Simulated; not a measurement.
Results of a calculation; reference values are marked as such.
In I, 49 electrons, occupied as [Kr] 4d10 5s2 5p1. Level of theory: Dirac Kohn-Sham, BLYP, spin-unpolarised, spherical densities, point nucleus; open shells are shared between the two j in proportion to 2j + 1 (a radial shooting solver on a logarithmic mesh with Libxc functionals).

Normalised radial functions P(r) = r R(r) (large component), r in bohr:

```
   r/bohr * 4p1/2, o 4d3/2 (the largest magnitude, 1.17, reaches the edge; | marks zero, & curves that meet)
 0.001602                             &
 0.002171                             &
 0.002943                             &
 0.003957                             &
 0.005362                             o*
 0.007209                             o*
  0.00977                             o*
  0.01314                             o *
   0.0178                             o  *
  0.02413                             o    *
  0.03244                             |o     *
  0.04396                             |o       *
  0.05911                             | o       *
  0.08011                             |   o    *
   0.1086                             |   *  o
    0.146                         *   |         o
   0.1978                 *           |           o
    0.266              *              |         o
   0.3605                      *      |  o
   0.4885                     o       |          *
   0.6568           o                 |                        *
   0.8901      o                      |                          *
    1.197        o                    |                 *
    1.622               o             |       *
    2.181                     o       | *
    2.955                          o  *
    4.005                            o*
    5.385                             &
    7.298                             &
    9.812                             &
     13.3                             &
```

4p1/2: eigenvalue -82.456 eV, 2 radial nodes at r = 0.129, 0.409 bohr, <r> = 0.901 bohr, 90 % of the charge inside 1.33 bohr. 4d3/2: eigenvalue -18.921 eV, 1 radial node at r = 0.399 bohr, <r> = 1.17 bohr, 90 % of the charge inside 1.85 bohr.

Cost: the calculation behind this took 0.18 s of wall time on one thread (processor not recorded).
